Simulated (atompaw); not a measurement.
## boron (B) PAW (atompaw): all-electron and pseudo phase curves

- Element: B (Z = 5)
- Generator: atompaw 4.2.0.5
- Type: PAW
- Functional: PBE
- Relativity: non-relativistic
- Frozen core: [He]
- Valence charge: 3
- Reference configuration: 2s2 2p1
- Partial waves: 2s (bound); 2s channel at 0.45 Ry; 2p (bound); 2p channel at 1.9 Ry
- Local potential: ultrasoft scheme with l = 2 at 0 Ry, radius 2.50 bohr
- Core correction: smooth core density matched at 2.10 bohr
- Augmentation charge: sinc compensation charge, radius 2.20 bohr; PAW radius 3.00 bohr; waves and projectors: bloechl

The phase is arctan(r·u′/u) with u = r·R(r), unwrapped; energies in Ry, scanned from -3 to 5 Ry. A pole is an energy at which the radial function vanishes at the test radius. The pseudo phase is shifted by a multiple of π to meet the all-electron one at the reference energy, and phase errors are pseudo minus all-electron; the curves can meet again beyond the range given. Levels narrower than the energy grid can be missing from the lists of poles.

```csv
channel,radius (bohr),reference energy (Ry),"poles, all-electron","poles, pseudo",unbroken range about the reference energy with phases within 0.05 rad,phase error 1 Ry above the reference energy (rad)
s,3.02,-0.69,"-0.39, 3.73","-0.39, 3.53",below 4.4,-0.000
p,3.02,-0.27,"0.10, 3.53","0.10, 3.58",the whole range,+0.002
```

Phases in the s channel:

| E (Ry) | all-electron | pseudo |
| --- | --- | --- |
| -3.00 | 1.360 | 1.360 |
| -2.52 | 1.334 | 1.333 |
| -2.04 | 1.293 | 1.292 |
| -1.56 | 1.212 | 1.212 |
| -1.08 | 0.907 | 0.906 |
| -0.60 | -1.335 | -1.335 |
| -0.12 | -1.701 | -1.701 |
| 0.36 | -1.855 | -1.855 |
| 0.84 | -2.087 | -2.087 |
| 1.32 | -2.841 | -2.852 |
| 1.80 | -4.083 | -4.102 |
| 2.28 | -4.451 | -4.464 |
| 2.76 | -4.586 | -4.599 |
| 3.24 | -4.660 | -4.676 |
| 3.72 | -4.711 | -4.735 |
| 4.20 | -4.755 | -4.793 |
| 4.68 | -4.798 | -4.872 |

Run time: the atompaw run behind this took 0.25 s of wall time on one thread (processor not recorded).
